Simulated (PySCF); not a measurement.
**At: ionisation energy**

At [Xe] 4f14 5d10 6s2 6p5 (2P) → At⁺ [Xe] 4f14 5d10 6s2 6p4 (3P), as a difference of total energies. Computed with PySCF 2.14 in x2c-QZVPPall (16s10p9d6f1g, 142 functions), with the spin-free X2C one-electron Hamiltonian (Gaussian nucleus). Correlated levels: valence: [Xe] 4f14 5d10 frozen; valence and next inner shell: [Kr] 4d10 4f14 frozen. The calculations carry no spin-orbit coupling.

```csv
method,ionisation energy (eV),difference from reference (eV)
UHF,8.981,-0.337
LDA,10.273,+0.955
PBE,9.955,+0.637
PBE0,9.967,+0.649
r2SCAN,9.927,+0.609
ROHF,9.018,-0.300
MP2 (valence),9.776,+0.458
SCS-MP2 (valence),9.795,+0.477
MP2 (valence and next inner shell),9.950,+0.632
SCS-MP2 (valence and next inner shell),9.906,+0.588
```

Reference: 9.318 eV (measured; NIST Atomic Spectra Database, ionization energies).

Spin-orbit coupling is strong in these open shells (close to jj coupling). The scalar numbers leave it out and a first-order estimate fails, so it can dominate the gap to the real levels.
